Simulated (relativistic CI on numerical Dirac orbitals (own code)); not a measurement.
**U4+: 6p photoemission**

Computed with this model: Dirac-Coulomb-Breit CI, orbitals from a KLI potential per configuration, model QED, valence Slater integrals scaled by 0.8, multiplet model of photoemission in the sudden approximation; configurations [Rn] 5f2 → [Xe] 4f14 5d10 5f2 6s2 6p5; 80 K; Lorentzian 1.12 eV and Gaussian 0.5 eV FWHM. Energies are those of the free ion, without screening or charge transfer. The energies are binding energies and can lie tens of eV above those of solids. S is read from ⟨S²⟩ = S(S + 1).

free ion: ground-state S = 0.93, centroid 63.92 eV. Peaks (eV, height): 60.2 (100), 70.6 (45), 72.2 (36).

Strongest unbroadened transitions for free ion:

| Energy (eV) | Relative strength |
| --- | --- |
| 59.07 | 44.8 |
| 59.56 | 35.1 |
| 60.16 | 11.5 |
| 60.20 | 100.0 |
| 60.45 | 2.1 |
| 60.61 | 63.8 |
| 60.62 | 10.6 |
| 61.35 | 3.0 |
| 61.51 | 16.6 |
| 61.92 | 4.6 |
| 62.49 | 2.4 |
| 62.88 | 1.6 |
| 62.90 | 4.1 |
| 70.48 | 83.4 |
| 71.55 | 3.8 |
| 72.24 | 53.5 |
| 72.61 | 7.2 |
| 72.99 | 2.0 |
